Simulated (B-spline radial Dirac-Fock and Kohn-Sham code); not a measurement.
# How the binding energies of No²⁸⁺ add up

System: the No²⁸⁺ ion in the configuration [Xe] 4f14 5d6; nuclear rms radius 5.8989 fm (A = 259).

Calculated with a radial B-spline solver, using ΔSCF Dirac-Fock with Breit, self-energy and vacuum polarisation, finite nucleus, configuration average. Correlation energy is missing from these numbers. Energies are counted from the vacuum level.

All terms are in eV, carry their sign (relaxation lowers the binding energy) and add up to the binding energy; ⟨r⟩ is the mean radius of the orbital in the initial state.

| subshell | −ε (Koopmans) | relaxation | Breit | QED | binding energy | ⟨r⟩ (bohr) |
| --- | --- | --- | --- | --- | --- | --- |
| K (1s) | 151175.8 | -101.72 | -693.84 | -372.10 | 150008.2 | 0.012 |
| L1 (2s) | 30252.8 | -55.22 | -91.59 | -66.11 | 30039.8 | 0.048 |
| L2 (2p1/2) | 29287.6 | -61.96 | -151.80 | -8.98 | 29064.9 | 0.038 |
| L3 (2p3/2) | 22795.8 | -53.39 | -73.64 | -9.43 | 22659.4 | 0.050 |
| M1 (3s) | 8549.1 | -26.66 | -19.24 | -15.45 | 8487.7 | 0.125 |
| M2 (3p1/2) | 8106.0 | -28.52 | -31.99 | -2.58 | 8042.9 | 0.117 |
| M3 (3p3/2) | 6555.1 | -24.04 | -14.64 | -2.67 | 6513.7 | 0.138 |
| M4 (3d3/2) | 5874.9 | -28.03 | -13.69 | 0.97 | 5834.1 | 0.118 |
| M5 (3d5/2) | 5583.6 | -26.62 | -9.20 | 0.28 | 5548.1 | 0.124 |
| N1 (4s) | 2902.4 | -8.34 | -4.99 | -4.30 | 2884.8 | 0.269 |
| N2 (4p1/2) | 2694.4 | -8.63 | -8.27 | -0.62 | 2676.9 | 0.266 |
| N3 (4p3/2) | 2260.7 | -6.68 | -3.37 | -0.68 | 2249.9 | 0.303 |
| N4 (4d3/2) | 1935.1 | -7.25 | -2.80 | 0.29 | 1925.4 | 0.296 |
| N5 (4d5/2) | 1858.2 | -6.69 | -1.65 | 0.12 | 1850.0 | 0.307 |
| N6 (4f5/2) | 1431.4 | -7.79 | -0.60 | 0.30 | 1423.3 | 0.287 |
| N7 (4f7/2) | 1409.9 | -7.49 | -0.07 | 0.22 | 1402.5 | 0.292 |
| O1 (5s) | 1226.1 | -1.35 | -1.52 | -1.28 | 1222.0 | 0.529 |
| O2 (5p1/2) | 1131.6 | -1.35 | -2.38 | -0.17 | 1127.7 | 0.538 |
| O3 (5p3/2) | 1002.9 | -0.98 | -0.95 | -0.19 | 1000.8 | 0.600 |
| O4,5 (5d) | 849.9 | -0.85 | -0.53 | 0.06 | 848.6 | 0.642 |

For the deepest level, K (1s), the Breit terms make up -0.463 % of the binding energy, QED -0.248 % and orbital relaxation -0.068 %.

Spin-orbit splittings: 2p 6405.5 eV, 3p 1529.2 eV, 3d 286.0 eV, 4p 427.0 eV, 4d 75.41 eV, 4f 20.80 eV, 5p 126.9 eV.

Going to the tabulated ground configuration of the next ion removes an electron from O4,5 (5d), computed at 848.6 eV. NIST lists 840 ± 4 eV as the ionisation energy of this species (theoretical), -8.63 eV from the computed value. Where a p, d or f shell is open in either ion the computed value averages over both j values and all terms, while the table refers to the lowest levels; that difference holds spin-orbit splitting (largest in heavy or highly charged ions), term energies where several electrons share open shells, and correlation, and it can reach 10 % or more.
